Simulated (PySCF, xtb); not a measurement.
B(Me)2(OH)(NH3) (C2H10BNO), SMILES CB(C)O.N (of its parts, which are bonded in the computed structure), neutral, multiplicity 1.

xtb with GFN2-xTB at its own geometry gives an orbital gap of 8.56 eV and a dipole moment of 5.08 D.

The structure is a stationary point at PBE0-D3(BJ)/def2-SVP. The structure was generated by enumeration; whether it is a known compound was not checked. One conformer was computed; it need not be the lowest.

Problem. What does r2SCAN/def2-TZVP run with PySCF give? (Estimate from the structure and the level; the computed values follow.)

Solution. gap 6.02 eV (levels -5.97 and 0.06 eV), dipole 4.50 D.
